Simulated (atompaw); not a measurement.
**Building the PAW (atompaw) potential for argon (Ar) (PBE, scalar-relativistic).**

Ar, PAW, made with atompaw 4.2.0.5 (PBE, scalar-relativistic). Core [Ne], reference 3s2 3p5.5 (charge +0.5). Waves: 3s (bound): rc 0.90 bohr; 3s channel at -1.3 Ry: rc 1.50 bohr; 3p (bound): rc 1.50 bohr; 3p channel at 1.65 Ry: rc 1.50 bohr; 3d channel at 0.3 Ry: rc 1.50 bohr; 3d channel at 1.45 Ry: rc 1.30 bohr. Local part: ultrasoft scheme with l = 3 at -0.5 Ry, radius 1.10 bohr. Core correction: smooth core density matched at 1.05 bohr. Augmentation charge: sinc compensation charge, radius 1.35 bohr; PAW radius 1.50 bohr; waves and projectors: custom polynom vanderbiltortho.

Does the generator finish with these settings?

No. atompaw 4.2.0.5 stopped with "atompaw: The overlap operator has at least one negative eigenvalue!": the overlap operator built from these waves and projectors is not positive definite.

Run time: the atompaw run behind this lasted 0.71 s of wall time on one thread (processor not recorded).
